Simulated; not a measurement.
Reactions of H$_{4}$O$_{3}$Sn (`[OH][SnH]([OH])[OH]`).

Program: an electronic-structure code. Geometries: PBE0-D4/def2-TZVP. ΔE: electronic, gas phase. CBS: MP2 limit from def2 TZ/QZ plus the TZ coupled-cluster correction, frozen cores. This one scheme is used for every species, atoms too. DFT in def2-TZVPP. Open shells (•) are unrestricted, without spin–orbit coupling. Spin–orbit coupling would lower the free atoms: a little for O; strongly for Sn. Elements past krypton have def2 core potentials. Bonds to Br, Sn, Zn are less sure, by a few kJ/mol each and by 10 to 20 or more in all where they break to atoms, as the def2 sets lack core-valence functions. Scalar relativity is left out up to krypton. One conformer a species, not always the lowest.

| reaction | B2PLYP (kJ/mol) |
| --- | --- |
| `[OH][SnH]([OH])[OH]` → H₂O + `[OH][Sn][OH]` | -33 |
| `[OH][SnH]([OH])[OH]` + H₂ → `[OH][SnH2][OH]` + H₂O | 13 |
| `[OH][SnH]([OH])[OH]` + HCl → `[OH][SnH]([OH])[Cl]` + H₂O | -65 |
| `[OH][SnH]([OH])[OH]` + `[CH3][Al-]1([Cl])[O]C=CC=[O+]1` → `[OH][SnH]([OH])[Cl]` + `[CH3][Al-]1([OH])[O]C=CC=[O+]1` | -29 |
| `[OH][SnH]([OH])[OH]` + `[SiH3][O][ZnH]` → `[OH][SnH2][OH]` + `[OH][Zn][O][SiH3]` | 10 |
| `[OH][SnH]([OH])[OH]` → 4 H• + 3 O• + Sn• | 2600 |
| `[OH][SnH]([OH])[OH]` + `B[SiH](N)F` → `[BH2][SnH]([OH])[OH]` + `N[SiH](O)F` | -100 |
| `[OH][SnH]([OH])[OH]` + `OC(F)Cl` → `[OH][SnH]([OH])[Cl]` + `OC(O)F` | -85 |
| `[OH][SnH]([OH])[OH]` + CH₄ → `[CH3][SnH]([OH])[OH]` + H₂O | 49 |
| `[OH][SnH]([OH])[OH]` + HBr → `[OH][SnH]([OH])[Br]` + H₂O | -77 |

(1) Give the CCSD(T)/CBS values in the same order. (An estimate is asked.)

Largest T1 diagnostic: 0.018, for `[OH][Sn][OH]`.

## Answers

(1) Computed: -17, 15, -67, -25, 9, 2687, -100, -84, 41, -82 kJ/mol.

Wall times of runs on species here (2 to 15 atoms): PBE0-D4/def2-TZVPP single point (20 runs), 0.05 to 13 s each on 2 to 4 threads, plus one NVIDIA H100 GPU for 2 of the runs; PBE0-D4/def2-TZVP vibrational analysis (19 runs), 0.15 s to 3.4 min each on 2 to 4 threads, plus one NVIDIA H100 GPU for 3 of the runs. They ran on various AMD EPYC, Arm Neoverse and Intel Xeon processors (where recorded). Some hosts and some GPUs were shared, so the times are rough. The program was a development build.
